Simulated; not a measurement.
Program: an electronic-structure code.

The input (input.yaml):

```yaml
crystal:
  periodic: [false, false, false]
  atoms:
    - { symbol: B, position_ang: [-0.004042, 0.286371, -0.044234] }
    - { symbol: F, position_ang: [-0.005086, 0.563691, 1.258918] }
    - { symbol: F, position_ang: [1.142695, 0.241952, -0.702861] }
    - { symbol: F, position_ang: [-1.153429, 0.172758, -0.689852] }
    - { symbol: Cl, position_ang: [0.086842, -2.539093, 0.882575] }
    - { symbol: H, position_ang: [0.07032, -1.840379, 1.977055] }
basis:
  gaussian: { orbitals: def2-SVP }
hamiltonian:
  xc: pbe
  dispersion: d4
neb:
  order_check: false
  images: 0
  f_tol: 0.03
  max_iterations: 8
  initial_path: linear
  final_atoms:
    - { symbol: B, position_ang: [0.01753293, -0.46207856, -0.25793648] }
    - { symbol: F, position_ang: [0.00739898, 0.12346109, 1.84609137] }
    - { symbol: F, position_ang: [1.14895429, 0.14606307, -0.57599039] }
    - { symbol: F, position_ang: [-1.15066457, 0.07984434, -0.56240574] }
    - { symbol: Cl, position_ang: [0.07137625, -2.201472, 0.1864995] }
    - { symbol: H, position_ang: [0.04270213, -0.80051794, 2.04534275] }
```

Run as:

```bash
$ dft run input.yaml --threads 1 --pin off --max-ram 2048MiB --backend cpu --events-out ev --progress --plain --runs-dir out
```

**Question.** What does the program answer?

**Answer.** The program refused the input.

```
Error: invalid value for `neb.images`: must be ≥ 1; got 0
```

The PBE-D4/def2-SVP path search behind this (6 atoms in its input) lasted 0.03 s of wall time on one thread of Intel Xeon Platinum 8375C (Ice Lake). The host was shared, and the program was a development build.
